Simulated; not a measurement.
`C=[C]([SiH3])[GeH3]` + `C[N]1[CH2][AlH]1` → `C[N]1[AlH][CH]1[SiH3]` + `C=[CH][GeH3]`  (formal exchange of groups at the Si–C bond)

Isolated molecules relaxed with PBE0-D4/def2-TZVP; ΔE leaves out vibrations. CCSD(T)/CBS is the MP2 limit (def2-TZVPP, def2-QZVPP) plus CCSD(T) − MP2 in def2-TZVPP, frozen cores. DFT in def2-TZVPP. B3LYP here is the variant with VWN-RPA as its local correlation; programs differ in this. For Ge outer-core shells are correlated without core-valence functions, which leaves a few kJ/mol of doubt a bond. Scalar relativity is left out up to krypton.

```tsv
level	ΔE (kcal/mol)	difference from CCSD(T)/CBS
PBE-D4	-0.1	-0.1
r2SCAN-D4	-0.2	-0.2
PBE0-D4	-0.1	-0.1
B3LYP-D4	0.0	0.0
ωB97X-V	-0.1	-0.1
ωB97M-V	-0.2	-0.2
B2PLYP	0.2	0.2
PBE	0.0	0.0
r2SCAN	-0.1	-0.1
PBE0	-0.1	-0.1
B3LYP	0.1	0.1
HF/def2-TZVPP	0.1	0.1
MP2/def2-TZVPP	0.4	0.4
SCS-MP2/def2-TZVPP	0.4	0.4
CCSD/def2-TZVPP	0.1	0.1
CCSD(T)/def2-TZVPP	0.1	0.1
HF/def2-QZVPP	0.0	0.0
MP2/def2-QZVPP	0.3	0.3
SCS-MP2/def2-QZVPP	0.3	0.3
HF/CBS(def2)	0.0	0.0
MP2/CBS(def2)	0.3	0.3
CCSD/CBS(def2)	0.0	0.0
CCSD(T)/CBS	0.0	0
```

Largest T1 diagnostic among the species: 0.015.

CCSD(T)/CBS has its own doubt, a few kJ/mol and more with outer-core shells, so smaller differences from it don't rank the levels.

Wall times of runs on species here (9 to 13 atoms): PBE-D4/def2-TZVPP single point (4 runs), 2.7 to 3.9 s each; r2SCAN-D4/def2-TZVPP single point (4 runs), 5.5 to 8 s each; MP2/def2-QZVPP single point (4 runs), 21 to 37 s each; CCSD(T)/def2-TZVPP single point (4 runs), 74 s to 4.4 min each. They ran on 2 to 4 threads of Arm Neoverse V2 (where recorded). Some hosts were shared with other jobs. The program was a development build.
